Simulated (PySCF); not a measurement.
## Peak assignment

Molfile (atoms numbered from 1):
```
C6H11F2NSi
     RDKit          3D

 21 20  0  0  0  0  0  0  0  0999 V2000
   -2.6706   -0.0510    1.6232 C   0  0  0  0  0  0  0  0  0  0  0  0
   -1.4634    0.1738    1.1158 C   0  0  0  0  0  0  0  0  0  0  0  0
   -1.0258   -0.2222   -0.2226 C   0  0  0  0  0  0  0  0  0  0  0  0
   -2.0045   -0.9418   -1.1031 C   0  0  0  0  0  0  0  0  0  0  0  0
    0.1258   -0.0169   -0.7239 N   0  0  0  0  0  0  0  0  0  0  0  0
    1.2101    0.6242   -0.0701 C   0  0  1  0  0  0  0  0  0  0  0  0
    2.2427   -0.7221    0.8494 Si  0  0  0  0  0  4  0  0  0  0  0  0
    2.0680    1.2516   -1.1482 C   0  0  0  0  0  0  0  0  0  0  0  0
    3.3543    1.4232   -0.7326 F   0  0  0  0  0  0  0  0  0  0  0  0
    1.6326    2.4932   -1.4810 F   0  0  0  0  0  0  0  0  0  0  0  0
   -3.4478   -0.5543    1.0743 H   0  0  0  0  0  0  0  0  0  0  0  0
   -2.9262    0.2659    2.6208 H   0  0  0  0  0  0  0  0  0  0  0  0
   -0.7284    0.6825    1.7256 H   0  0  0  0  0  0  0  0  0  0  0  0
   -1.5229   -1.1830   -2.0456 H   0  0  0  0  0  0  0  0  0  0  0  0
   -2.8713   -0.3128   -1.2961 H   0  0  0  0  0  0  0  0  0  0  0  0
   -2.3404   -1.8598   -0.6250 H   0  0  0  0  0  0  0  0  0  0  0  0
    0.9228    1.4192    0.6319 H   0  0  0  0  0  0  0  0  0  0  0  0
    2.7761   -1.6330   -0.1584 H   0  0  0  0  0  0  0  0  0  0  0  0
    1.2871   -1.4082    1.7215 H   0  0  0  0  0  0  0  0  0  0  0  0
    3.2900   -0.0563    1.6162 H   0  0  0  0  0  0  0  0  0  0  0  0
    2.0828    0.6447   -2.0632 H   0  0  0  0  0  0  0  0  0  0  0  0
  1  2  2  0
  2  3  1  0
  3  4  1  0
  3  5  2  0
  5  6  1  0
  6  7  1  0
  6  8  1  0
  8  9  1  0
  8 10  1  0
  1 11  1  0
  1 12  1  0
  2 13  1  0
  4 14  1  0
  4 15  1  0
  4 16  1  0
  6 17  1  1
  7 18  1  0
  7 19  1  0
  7 20  1  0
  8 21  1  0
M  END
```

Calculated, not measured (PySCF 2.14.0 with density-fitted response routines): GFN2-xTB geometry, σ from GIAO-PBE0/pcSseg-1. No relativistic terms, one computed conformer, no solvent model, one averaged value for each set of equivalent atoms.

Referencing at the same level of theory: ¹³C (186.93 ppm), ¹H (31.72 ppm) against TMS.

(1) Assign these signals to the numbered atoms. ¹³C{¹H} NMR (computed): δ 166.0, 132.9, 130.8, 128.9, 57.7, 27.0.

(2) Assign these signals to the numbered atoms. ¹H NMR (400 MHz, computed): δ 6.82 (m, 1H), 6.69 (m, 1H), 6.00 (m, 1H), 5.96 (m, 1H), 4.38 (m, 1H), 3.80 (d, 3H), 2.26 (s, 3H).

## Answers

(1) 
166.0 → C3, C=N carbon
132.9 → C2, alkene CH: as expected for a trigonal carbon in a double bond
130.8 → C1, terminal =CH2 carbon: an sp2 carbon of a C=C bond
128.9 → C8, sp3 CH bonded to 2 F: 2 electronegative neighbours deshield it
57.7 → C6, sp3 CH bonded to N and Si: deshielded by the electronegative neighbour
27.0 → C4, methyl carbon: aliphatic region, no heteroatom directly attached

C1 and C8 lie closer than the usual error of such a calculation, so a measured spectrum could show them in the other order.

(2) 
```tsv
δ (ppm)	atoms	environment	reason
6.82	H13	hydrogen on an alkene CH	a vinylic proton, deshielded by the sp2 carbon and the C=C anisotropy
6.69	H21	hydrogen on an sp3 CH bonded to 2 F	its carbon carries F, which withdraws density
6.00	H12	hydrogen on a terminal =CH2 carbon	attached to an sp2 carbon and in the plane of the double bond
5.96	H11	hydrogen on a terminal =CH2 carbon	–
4.38	H17	hydrogen on an sp3 CH bonded to N and Si	its carbon carries N, hence the downfield position
3.80	H18/H19/H20	hydrogen on a silicon bonded to C	–
2.26	H14/H15/H16	hydrogen on a methyl carbon	–
```

H12 and H11 lie closer than the usual error of such a calculation, so a measured spectrum could show them in the other order.

Splittings by ¹⁹F in the carbon and heteronuclear signals aren't shown, as no couplings were computed. Shifts are as computed. Against solution values, carbons near 30 ppm lie about +3 ppm off and those near 130 ppm about +5 ppm. Of 1211 compounds with measured shifts, 218 miss one by over three times the rms of a fit or turn the order of signals round; such compounds aren't used in these exercises. No couplings were computed; multiplicities are counted from neighbouring protons, with m where these are inequivalent, close in shift, in a saturated or five-membered ring or joined by F or P, and br s for small geminal =CH2 splittings.

Timing: the PBE0/pcSseg-1 NMR shielding run behind this (21 atoms in its input) took 51 s on one thread of Arm Neoverse V2, with a peak memory of 1.1 GiB. The host was shared with other jobs.
